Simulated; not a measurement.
H$_{6}$NSi$_{2}$, charge -1, singlet, geometry from GFN2-xTB (a state made from the parent by changing its charge) (a gas-phase anion, which may not be bound at this level); MP2/3-21G.

Here is a job for the program.
Input:
```yaml
crystal:
  periodic: [false, false, false]
  atoms:
    - {symbol: Si, position_ang: [1.53872972, -0.17008738, 0.14129565]}
    - {symbol: N, position_ang: [-0.00530870, -0.21121775, -0.48263401]}
    - {symbol: Si, position_ang: [-1.53718298, 0.23162761, -0.00067579]}
    - {symbol: H, position_ang: [2.46243016, -0.79758725, -0.84774160]}
    - {symbol: H, position_ang: [2.15455510, 1.17085418, 0.42492923]}
    - {symbol: H, position_ang: [1.81545618, -0.90256635, 1.42366662]}
    - {symbol: H, position_ang: [-2.13681352, -0.46496800, 1.18802558]}
    - {symbol: H, position_ang: [-2.48402404, -0.06157075, -1.11544034]}
    - {symbol: H, position_ang: [-1.79609733, 1.67279906, 0.33632047]}
basis:
  gaussian:
    orbitals: 3-21G.json
total_charge: -1
magnetization: {spin_polarized: false}
correlation: {method: mp2}
```
The basis file holds 3-21G in the JSON format of the Basis Set Exchange.

Problem. Predict the main parts of the log of this run.

Solution. 
```
Functional definition: HF
543 factors; integrals over basis functions are off by at most 2.8e-4 eV
mean field evaluation 1: about -17206.8780 eV, gradient 2.2e1 eV
mean field evaluation 2: about -17207.1688 eV, gradient 2.2e1 eV
mean field evaluation 4: about -17208.5285 eV, gradient 2.7e0 eV
mean field evaluation 8: about -17208.5584 eV, gradient 9.9e-2 eV
mean field -17208.55855755 eV, -632.4028626099 hartree, gradient 3.9e-6 eV, S^2 0.000000; 0 other end points of the search recorded, 0 dependent functions left out
11 core orbitals not correlated
reference -17208.55855755 eV, -632.4028626099 hartree; 10, 10 occupied and 26, 26 virtual orbitals, 543 factors
second order -6.21565374 eV of doubles, -0.00000000 eV of singles
Total energy: -17214.77421129 eV, -632.6312836718 hartree
```
